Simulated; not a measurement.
Values are calculated unless marked as measured or tabulated.
Species: Bi20+. Configuration: [Kr] 4d10 4f14 5s2 6s1 (not the ground configuration).

Level of theory: Dirac Kohn-Sham, BP86, spin-unpolarised, spherical densities, point nucleus (a radial shooting solver on a logarithmic mesh with Libxc functionals).

Energy parts (hartree):
| part | energy |
|---|---|
| total | -21426.7776 |
| kinetic | 25089.0821 |
| electron-nucleus | -53220.9097 |
| Hartree | 7087.9446 |
| exchange-correlation | -382.8946 |

Orbitals (lengths in bohr, moments of r in powers of bohr; r(max) is where P^2 peaks):
orbital  occ.  eigenvalue (hartree)  <1/r>    r(max)      <r>  small-component weight
1s1/2       2             -3345.234  103.4  0.009649  0.01578                1.01e-01
2s1/2       2             -615.1384  25.62   0.05638  0.06573                2.33e-02
2p1/2       2             -591.7233  25.55   0.04117  0.05386                2.34e-02
2p3/2       4             -506.3760  20.25   0.04900  0.06290                2.05e-02
3s1/2       2             -161.6231  9.396    0.1586   0.1708                7.86e-03
3p1/2       2             -151.0568  9.302    0.1477   0.1613                7.80e-03
3p3/2       4             -131.9128  7.913    0.1634   0.1778                6.96e-03
3d3/2       4             -114.6455  7.814    0.1267   0.1543                6.85e-03
3d5/2       6             -110.5816  7.508    0.1310   0.1592                6.63e-03
4s1/2       2             -50.15847  4.011    0.3554   0.3751                2.74e-03
4p1/2       2             -45.55130  3.903    0.3526   0.3755                2.65e-03
4p3/2       4             -40.77659  3.427    0.3841   0.4090                2.33e-03
4d3/2       4             -33.28054  3.243    0.3742   0.4105                2.14e-03
4d5/2       6             -32.37787  3.138    0.3836   0.4208                2.06e-03
4f5/2       6             -22.61267  2.847    0.3353   0.4201                1.74e-03
4f7/2       8             -22.39657  2.808    0.3395   0.4251                1.71e-03
5s1/2       2             -21.30078  1.865    0.7355   0.7584                9.50e-04
5p1/2       0             -19.49800  1.783    0.7574   0.7843                8.91e-04
5p3/2       0             -18.20664  1.631    0.8136   0.8378                8.14e-04
5d3/2       0             -15.36478  1.493    0.8670   0.8990                7.11e-04
5d5/2       0             -15.12798  1.463    0.8835   0.9142                6.95e-04
6s1/2       1             -11.98118  1.073     1.334    1.305                4.63e-04

The highest occupied level is 6s1/2 at -326.02 eV. The configuration is held as typed, so some empty levels lie below it. Summed over all electrons, <r^2> = 10.11 bohr^2, which gives a Langevin (diamagnetic) susceptibility term of -8.01 x 10^-6 cm^3/mol.

Time and hardware: the calculation behind this needed 0.24 s on one thread of Intel Xeon Platinum 8259CL. The host was shared with other jobs.
